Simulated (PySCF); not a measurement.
**Static response to an electric field**

C₄H₃N₃.
Structure used (GFN2-xTB, normal-mode sample at 1000 K), in Å, numbered top down from 1:
```
atom  x, y, z in Å
C1     2.573   -0.065   -0.059
C2     1.391   -0.011   -0.052
C3    -0.085    0.175   -0.232
C4    -0.908    1.130    0.125
N5    -2.120    0.545    0.398
N6    -2.134   -0.733    0.228
N7    -0.947   -1.060   -0.266
H8     3.552   -0.251   -0.314
H9    -0.837    2.123    0.455
H10   -0.576   -1.991   -0.426
```

Level: wB97X-D/def2-SVPD (PySCF), static field, nuclei fixed, core orbitals frozen in the response. The polarisability tensor in these axes (au):

```
x   95.33 -1.56 -5.23
y   -1.56 60.22  3.37
z   -5.23  3.37 41.89
```

Problem. Diagonalise the tensor; give its mean and Δα, where Δα² is half the sum of the squared differences of the eigenvalues.

Solution. Principal values 40.85, 60.65 and 95.94 au; mean 65.81 au = 9.75 Å³ = 10.85 × 10⁻⁴⁰ C²·m²/J; Δα = 48.33 au (73 % of the mean).

Problem. What is the dipole moment, and where does it point?

Solution. (3.63, -0.99, -1.03) D, 3.90 D in size, pointing from the negative to the positive side. Measured along this direction, the outermost atoms are N5 at the negative end and H8 at the positive end.

Problem. Rayleigh depolarisation ratio (linearly polarised light, static tensor)?

Solution. ρ = 3Δα²/(45ᾱ² + 4Δα²) = 7008.1/(194911 + 9344.1) = 0.0343.

Problem. Molar refractivity from α?

Solution. Lorentz–Lorenz: R = (4π/3)N_A α = 2.5225 cm³/(mol·Å³) × 9.75 Å³ = 24.6 cm³/mol, in the limit of long wavelengths.

Problem. Sum over states: ᾱ = Σ f/ω², ω in Eh. What share falls to these 5 lowest TDDFT singlets (eV, f)? 4.89, 0.0023; 5.47, 0.1608; 6.08, 0.0185; 6.22, 0.0012; 6.49, 0.0354.

Solution. They add up to 5.06 au, 7.7 % of the 65.81 au; the largest single term is 3.97 au, from the state at 5.47 eV. Terms in order: 0.07, 3.97, 0.37, 0.02, 0.62 au. Higher excitations give the rest. The strengths listed sum to 0.218.

Problem. Find the Langevin capture rate constant for H3+ (3.023 u) meeting this molecule (93.033 u), k = 2.342 × 10⁻⁹ cm³/s × √(α in Å³ / reduced mass in u).

Solution. The reduced mass is 2.93 u, so k = 4.27 × 10⁻⁹ cm³/s. The formula leaves out the permanent dipole, which adds to the capture rate.

Problem. In a dilute gas of rigid molecules at 298 K, how does the orientational term μ²/3kT compare with the electronic polarisability?

Solution. In Gaussian units μ²/3kT = 122.99 Å³ against 9.75 Å³, a ratio of 12.61; the Debye molar polarisation (4π/3)N_A(α + μ²/3kT) is 334.9 cm³/mol, leaving out the vibrational part.

The geometry is no minimum: it is one classical normal-mode sample at 1000 K about the GFN2-xTB minimum, 1.14 eV above it at that level.

Note: wB97X-D ran without an empirical dispersion term, which enters the total energy and its gradient alone.

Timing: the TDDFT wB97X-D/def2-SVPD run behind this (10 atoms in its input) needed 21 s of wall time on one thread of Arm Neoverse V1, with a peak memory of 0.73 GiB. The host was shared with other jobs.
